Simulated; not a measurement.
The numbers below are computed, except where a source is named.
Ionisation ladder of radium, from Ra XLV to Ra LXVI. Each ion is in the ground configuration listed by NIST, and IE = E(next ion) - E(this ion). Code: a radial shooting solver on a logarithmic mesh with Libxc functionals. Model: scalar-relativistic Kohn-Sham, PBEsol, spin-polarised, spherical densities, finite nucleus; open shells are filled with parallel spins first (spin-orbit coupling, left out, can overturn this in heavy ions); Fermi nuclear charge, rms radius 5.7211 fm.

Ra XLV: configuration [Kr] 4d8; E (hartree) -23707.6472; IE, Delta-SCF (eV) 2358.4; IE, NIST (eV) 2338; kind theory; error (eV) +20.4
Ra XLVI: configuration [Kr] 4d7; E (hartree) -23620.9765; IE, Delta-SCF (eV) 2424.8; IE, NIST (eV) 2409; kind theory; error (eV) +15.8
Ra XLVII: configuration [Kr] 4d6; E (hartree) -23531.8656; IE, Delta-SCF (eV) 2491.5; IE, NIST (eV) 2477; kind theory; error (eV) +14.5
Ra XLVIII: configuration [Kr] 4d5; E (hartree) -23440.3060; IE, Delta-SCF (eV) 2575.7; IE, NIST (eV) 2544; kind theory; error (eV) +31.7
Ra XLIX: configuration [Kr] 4d4; E (hartree) -23345.6506; IE, Delta-SCF (eV) 2644.6; IE, NIST (eV) 2662; kind theory; error (eV) -17.4
Ra L: configuration [Kr] 4d3; E (hartree) -23248.4632; IE, Delta-SCF (eV) 2713.9; IE, NIST (eV) 2731; kind theory; error (eV) -17.1
Ra LI: configuration [Kr] 4d2; E (hartree) -23148.7301; IE, Delta-SCF (eV) 2783.5; IE, NIST (eV) 2806; kind theory; error (eV) -22.5
Ra LII: configuration [Kr] 4d1; E (hartree) -23046.4399; IE, Delta-SCF (eV) 2853.3; IE, NIST (eV) 2876; kind theory; error (eV) -22.7
Ra LIII: configuration [Kr]; E (hartree) -22941.5844; IE, Delta-SCF (eV) 3224.4; IE, NIST (eV) 3155; kind theory; error (eV) +69.4
Ra LIV: configuration [Ar] 3d10 4s2 4p5; E (hartree) -22823.0907; IE, Delta-SCF (eV) 3292.8; IE, NIST (eV) 3224; kind theory; error (eV) +68.8
Ra LV: configuration [Ar] 3d10 4s2 4p4; E (hartree) -22702.0824; IE, Delta-SCF (eV) 3360.2; IE, NIST (eV) 3298; kind theory; error (eV) +62.2
Ra LVI: configuration [Ar] 3d10 4s2 4p3; E (hartree) -22578.5972; IE, Delta-SCF (eV) 3447.7; IE, NIST (eV) 3368; kind theory; error (eV) +79.7
Ra LVII: configuration [Ar] 3d10 4s2 4p2; E (hartree) -22451.8977; IE, Delta-SCF (eV) 3517.5; IE, NIST (eV) 3682; kind theory; error (eV) -164.5
Ra LVIII: configuration [Ar] 3d10 4s2 4p1; E (hartree) -22322.6329; IE, Delta-SCF (eV) 3586.2; IE, NIST (eV) 3762; kind theory; error (eV) -175.8
Ra LIX: configuration [Ar] 3d10 4s2; E (hartree) -22190.8433; IE, Delta-SCF (eV) 3977.8; IE, NIST (eV) 3959; kind theory; error (eV) +18.8
Ra LX: configuration [Ar] 3d10 4s1; E (hartree) -22044.6615; IE, Delta-SCF (eV) 4057.0; IE, NIST (eV) 4040; kind semi-emp.; error (eV) +17.0
Ra LXI: configuration [Ar] 3d10; E (hartree) -21895.5691; IE, Delta-SCF (eV) 6629.6; IE, NIST (eV) 6565; kind theory; error (eV) +64.6
Ra LXII: configuration [Ar] 3d9; E (hartree) -21651.9342; IE, Delta-SCF (eV) 6789.3; IE, NIST (eV) 6718; kind theory; error (eV) +71.3
Ra LXIII: configuration [Ar] 3d8; E (hartree) -21402.4332; IE, Delta-SCF (eV) 6949.8; IE, NIST (eV) 6881; kind theory; error (eV) +68.8
Ra LXIV: configuration [Ar] 3d7; E (hartree) -21147.0332; IE, Delta-SCF (eV) 7111.0; IE, NIST (eV) 7056; kind theory; error (eV) +55.0
Ra LXV: configuration [Ar] 3d6; E (hartree) -20885.7081; IE, Delta-SCF (eV) 7272.7; IE, NIST (eV) 7222; kind theory; error (eV) +50.7
Ra LXVI: configuration [Ar] 3d5; E (hartree) -20618.4415; IE, Delta-SCF (eV) 7481.3; IE, NIST (eV) 7380; kind theory; error (eV) +101.3

Reference values: NIST Atomic Spectra Database (exp. = measured, semi-emp. = semi-empirical, theory = theoretical value adopted there). The ionisation energy per charge of the ion left behind rises most, in proportion, at Ra LXI ([Ar] 3d10), from 67.617 to 108.68 eV. Open shells are spherical and high-spin; term and fine-structure splittings are not resolved. Spin-orbit splitting is averaged out at the scalar-relativistic level.

Timing: 23 timed runs behind this took 0.12 to 0.24 s of wall time each (median 0.18 s), on one thread (processor not recorded).
